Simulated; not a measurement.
Species: Sc+. Configuration: [Ne] 3s2 3p5 3d1 4s1 4f1 (not the ground configuration).

Calculated with a radial shooting solver on a logarithmic mesh with Libxc functionals: scalar-relativistic Kohn-Sham, PW91, spin-polarised, spherical densities, finite nucleus; open shells are filled with parallel spins first; Fermi nuclear charge, rms radius 3.5459 fm.

Energy parts (hartree):
| part | energy |
|---|---|
| total | -762.47005 |
| kinetic | 768.30075 |
| electron-nucleus | -1797.68655 |
| Hartree | 305.42347 |
| exchange-correlation | -38.50774 |

Orbitals (lengths in bohr, moments of r in powers of bohr):
orbital  occ.  eigenvalue (hartree)      <r>
1s up       1             -162.4924  0.07304
1s down     1             -162.4782  0.07304
2s up       1             -18.24021   0.3434
2s down     1             -18.21613   0.3432
2p up       3             -15.08943   0.3074
2p down     3             -15.06342   0.3072
3s up       1              -2.76458    1.054
3s down     1              -2.66538    1.056
3p up       3              -1.96314    1.128
3p down     2              -1.86606    1.132
3d up       1              -0.77770    1.386
3d down     0              -0.68865    1.401
4s up       1              -0.56532    2.902
4p up       0              -0.39795    3.388
5s up       0              -0.19659    6.762
4d up       0              -0.19075    5.239
4f up       1              -0.09653    8.049

The highest occupied level is 4f up at -2.627 eV. The configuration is held as typed, so some empty levels lie below it. Spin moment in Bohr magnetons: 4.

The calculation behind this took 0.23 s of wall time on one thread (processor not recorded).
